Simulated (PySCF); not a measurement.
**Structure elucidation problem**

The spectra below were simulated for a compound C$_{6}$H$_{13}$NSi.

$^{1}$H NMR (300 MHz, computed): δ 5.82 (m, 1H), 4.14 (m, 1H), 3.97 (m, 1H), 3.45 (m, 1H), 3.35 (m, 1H), 2.31 (m, 1H), 1.89 (s, 3H), 1.35 (d, 3H), -0.05 (br s, 1H).

$^{13}$C{$^{1}$H} NMR (computed): δ 170.4 (C), 118.5 (CH), 57.7 (CH2), 41.9 (CH), 29.2 (CH3), 22.8 (CH3).

[PySCF 2.14: GFN2-xTB structure; shielding tensors at PBE0/pcSseg-1 (GIAO); single conformer; non-relativistic Hamiltonian; isolated molecule; rapidly exchanging positions averaged]

δ = σ(ref) − σ, references computed at the same level: $^{1}$H (σ = 31.72 ppm), $^{13}$C (σ = 186.93 ppm) against TMS.

Problem. Which of these isomers gave the spectra?
A. C=C[Si@@H]1C[C@H]1N(C)C
B. [SiH3]N[C@@H]1C[C@@H]2C[C@@H]2C1
C. CC1=C[SiH2][C@@H](C)NC1
D. C=C(C)[C@H]1C[Si@H](N)C1

Solution. C. 

1. The formula gives 2 degrees of unsaturation (1 ring in the answer).
2. 6 carbon signals for 6 carbons: no two carbons are equivalent.
3. Carbon types of the structure: 1 × C, 2 × CH, 1 × CH2, 2 × CH3, leaving 3 H on heteroatoms.
4. δC 170.4: fully substituted alkene carbon.
5. δC 118.5: alkene CH; the olefinic region.
6. δC 41.9: sp3 CH bonded to N and Si; pulled downfield by the heteroatom.
7. δH 5.82: hydrogen on an alkene CH; olefinic region.
8. δH 3.45, 3.35: hydrogen on an allylic sp3 CH2 bonded to N; its carbon carries N, which withdraws density.

The others: C=C[Si@@H]1C[C@H]1N(C)C would give 5 carbon signals, not 6; [SiH3]N[C@@H]1C[C@@H]2C[C@@H]2C1 would give 4 carbon signals, not 6; C=C(C)[C@H]1C[Si@H](N)C1 would give 5 carbon signals, not 6.

Exchangeable OH/NH protons stand at their gas-phase positions; hydrogen bonding in a real sample shifts them, mostly to higher δ. Shifts are as computed. Against solution values, carbons near 30 ppm lie about +3 ppm off and those near 130 ppm about +5 ppm. Of 1309 compounds with measured shifts, 239 miss one by over three times the rms of a fit or turn the order of signals round; such compounds aren't used in these exercises. Multiplicities follow the n + 1 count of equivalent neighbours, as no J values were calculated; m marks all less simple cases, F and P coupling included.

Run times: 4 timed runs behind this (PBE0/pcSseg-1 NMR shielding; inputs of 21 atoms) took 31 to 75 s of wall time each, on one thread of AMD EPYC 7R43 or Arm Neoverse N1 (where recorded). Some hosts were shared with other jobs, which can slow a run.
